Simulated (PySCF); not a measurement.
Spectra and structures to be paired. Method used: TDDFT B3LYP/def2-SVPD, vertical, gas phase, core orbitals frozen in the response (PySCF 2.14.0, density-fitted response routines). Geometries: PBE0-D3(BJ)/def2-SVP; one conformer of each isolated species. Triplets are in the Tamm–Dancoff approximation.

A. `C/C=C\CC#N`
B. `C#C[C@H]1CC[CH2][AlH]1`
C. `C(/[C@]12C[C@H]1C2)=N/[H]`
D. `N#CCC(C)=C`

Lowest singlet levels (six at most, fewer where fewer were computed) with oscillator strengths:

1. 3.88 eV (f 0.008); 4.91 eV (f 0.001); 5.10 eV (f 0.001); 5.32 eV (f 0.016); 5.89 eV (f 0.003); 5.95 eV (f 0.009); T1 3.67 eV
2. 6.62 eV (f 0.070); 7.03 eV (f 0.135); 7.18 eV (f 0.052); 7.40 eV (f 0.001); 7.50 eV (f 0.028); 7.56 eV (f 0.151); T1 4.35 eV
3. 5.23 eV (f 0.004); 6.04 eV (f 0.294); 6.64 eV (f 0.029); 6.96 eV (f 0.005); 7.05 eV (f 0.007); 7.20 eV (f 0.006); T1 4.36 eV
4. 6.67 eV (f 0.045); 7.01 eV (f 0.238); 7.11 eV (f 0.007); 7.38 eV (f 0.032); 7.48 eV (f 0.009); 7.59 eV (f 0.010); T1 4.39 eV

Question: Which spectrum belongs to which structure?

Answer: 1 = B, 2 = D, 3 = C, 4 = A.
- A: S1 at 6.67 eV, HOMO→LUMO+1 (76%), HOMO→LUMO (21%); Löwdin shares by element: HOMO carbon 84% or more (atoms not listed hold the other 16%); LUMO carbon 71% or more (atoms not listed hold the other 29%); HOMO -7.54 and LUMO -0.44 eV.
- B: S1 at 3.88 eV, HOMO→LUMO (98%); Löwdin shares by element: HOMO carbon 69% or more, aluminium 10% (atoms not listed hold the other 22%); LUMO aluminium 57%, carbon 18% or more, hydrogen 11% or more; HOMO -6.27 and LUMO -1.45 eV.
- C: S1 at 5.23 eV, HOMO-1→LUMO (86%), HOMO→LUMO (12%); Löwdin shares by element: HOMO carbon 53% or more, nitrogen 21% (atoms not listed hold the other 27%); LUMO carbon 50% or more, nitrogen 33% (atoms not listed hold the other 17%); HOMO -7.04 and LUMO -0.63 eV.
- D: S1 at 6.62 eV, HOMO→LUMO+1 (56%), HOMO→LUMO (39%); Löwdin shares by element: HOMO carbon 84% or more (atoms not listed hold the other 16%); LUMO carbon 62% or more, hydrogen 6% or more (atoms not listed hold the other 31%); HOMO -7.64 and LUMO -0.60 eV.
A and D have S1 within 0.06 eV of each other; their strongest listed levels stand at 7.01 eV (f 0.238) and 7.56 eV (f 0.151).

Time and hardware: 4 timed runs behind this (TDDFT B3LYP/def2-SVPD; inputs of 13 to 16 atoms) took 47 s to 5 min of wall time each, on one thread of Arm Neoverse N1 or Intel Xeon Platinum 8488C (where recorded). Some hosts were shared with other jobs.
